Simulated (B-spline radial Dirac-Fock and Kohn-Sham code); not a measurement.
Total and shell-resolved photoionisation of Bk²⁺

System: Bk²⁺, configuration [Rn] 5f9.

The run's input, task.json:

```json
{"items": [{
  "Z": 97,
  "q": 2,
  "cfg": [[1, 0, 2], [2, 0, 2], [2, 1, 6], [3, 0, 2], [3, 1, 6], [3, 2, 10], [4, 0, 2], [4, 1, 6], [4, 2, 10], [4, 3, 14], [5, 0, 2], [5, 1, 6], [5, 2, 10], [5, 3, 9], [6, 0, 2], [6, 1, 6]],
  "A": 247,
  "rrms": 5.8153,
  "do": ["binding", "quiet", "photo", "scan"],
  "hv": [56.7, 300, 1253.6, 1920.0, 2000, 2910.0, 2984.4, 6130.0, 6320.0, 8047.8, 9770.0, 10800.0, 30000, 59318.2, 65100.0, 100000]
}]}
```

Launch: `python xray_run.py task.json out`

Method: the independent-particle Dirac-Slater model, thresholds from Dirac-Fock. Computed with a B-spline atomic structure program.

Computed thresholds (eV): K 131568.5, L1 25285.4, L2 24389.5, L3 19453.4, M1 6572.8, M2 6166.4, M3 5003.9, M4 4374.0, M5 4148.3, N1 1773.9, N2 1587.1, N3 1273.3, N4 978.4, N5 921.8, N6 531.6, N7 516.7, O1 423.9, O2 346.8, O3 269.3, O4 154.1, O5 142.5, O6 21.84, O7 20.31, P1 76.79, P2 52.18, P3 39.39.

```
photon energy (eV)  total (b)  K (%)  L (%)  M (%)  N (%)  O (%)  P (%)
              56.7  2.197e+07      –      –      –      –   80.9   19.1
               300     779300      –      –      –      –   88.5   11.5
            1253.6  2.152e+06      –      –      –   86.8   12.6    0.6
              1920  1.008e+06      –      –      –   86.5   12.8    0.7
              2000     924500      –      –      –   86.4   12.9    0.7
              2910     406500      –      –      –   84.7   14.4    0.9
            2984.4     384200      –      –      –   84.6   14.5    0.9
              6130     256400      –      –   72.4   22.6    4.6    0.4
              6320     252100      –      –   73.9   21.4    4.4    0.4
            8047.8     145000      –      –   74.8   20.5    4.4    0.4
              9770      89400      –      –   74.7   20.4    4.5    0.4
             10800      69420      –      –   74.7   20.3    4.5    0.5
             30000      18980      –   73.8   19.4    5.3    1.3    0.2
           59318.2       3241      –   74.7   18.7    5.1    1.3    0.2
             65100       2535      –   74.8   18.6    5.1    1.3    0.2
            100000      807.3      –   74.9   18.5    5.1    1.3    0.2
```
